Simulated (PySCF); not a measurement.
Species: C₂H₉AsSi.
Atom-mapped SMILES: `[CH3:1][SiH2:2][AsH:3][CH3:4]` (hydrogens: H5, H6, H7 on C1; H8, H9 on Si2; H10 on As3; H11, H12, H13 on C4)

Computed by this run: PBE0-D3(BJ)/def2-SVP geometry optimisation, gas phase (PySCF); density fitting, grid level 1; the optimiser is geomeTRIC in internal coordinates, started from a GFN2-xTB structure with every atom displaced at random (about 0.01 Å).

Step 0: E = -70915.3085 eV
```
atom  x, y, z in Å  |  force x, y, z in eV/Å
C1     -1.9218    0.5655   -0.6288   -0.515   0.213  -0.134
Si2    -0.8378   -0.8998   -0.2079   -0.292   0.716   0.250
As3     1.2207   -0.5701   -1.2383    0.808   0.096   0.036
C4      2.0455    0.6080    0.1608   -2.974   0.345   0.376
H5     -1.5342    1.5097   -0.2464    0.315   0.278   0.244
H6     -2.9469    0.4822   -0.2322    0.050  -0.187   0.067
H7     -2.0208    0.7050   -1.7107    0.038  -0.115  -0.265
H8     -0.7561   -1.0022    1.2601    0.177  -0.054   0.493
H9     -1.4912   -2.1140   -0.6728   -0.202  -0.722  -0.393
H10     1.7909   -1.8432   -0.6317    0.034  -0.176  -0.096
H11     3.0762    0.7201    0.0179    1.970   0.205  -0.476
H12     1.8524    0.2176    1.1741    0.061   0.014  -0.141
H13     1.5290    1.6043    0.0843    0.530  -0.613   0.039
```

**Question.** Estimate the geometry and energy of step 1. (The exact step hangs on the optimiser's Hessian estimate; all steps are aligned on step 0, rigid shifts and turns removed.)

**Answer.** E = -70915.4519 eV, largest force 0.808 eV/Å
```
atom  x, y, z in Å  |  force x, y, z in eV/Å
C1     -1.9247    0.6068   -0.5965    0.048   0.079  -0.039
Si2    -0.8471   -0.8931   -0.2309    0.001  -0.125  -0.007
As3     1.2973   -0.6467   -1.2166   -0.117  -0.003   0.022
C4      1.9651    0.6216    0.1477    0.776   0.017  -0.223
H5     -1.5054    1.5217   -0.1508    0.051  -0.016   0.037
H6     -2.9368    0.4745   -0.1893   -0.059  -0.045   0.040
H7     -2.0144    0.7787   -1.6790    0.005  -0.045  -0.050
H8     -0.7111   -1.0668    1.2551   -0.016   0.001  -0.046
H9     -1.4658   -2.1399   -0.7934   -0.012   0.073   0.029
H10     1.8086   -1.9259   -0.5527   -0.007   0.058   0.029
H11     3.0732    0.7050    0.0332   -0.550  -0.058   0.120
H12     1.7233    0.3390    1.1784   -0.028  -0.035   0.064
H13     1.5436    1.6083   -0.0769   -0.092   0.098   0.023
```

The energy changes by -0.1434 eV. The first-order estimate −F·Δx gives -0.3793 eV and the mean of the old and new forces, exact on a quadratic surface, -0.1524 eV. The step makes an angle of 75° with the force vector and moves no atom by more than 0.177 Å.

The cost below is that of the whole optimisation. On one thread, Arm Neoverse V1 (aarch64), no GPU (shared host), this took 41 s of wall time and 0.52 GiB of memory at its peak.
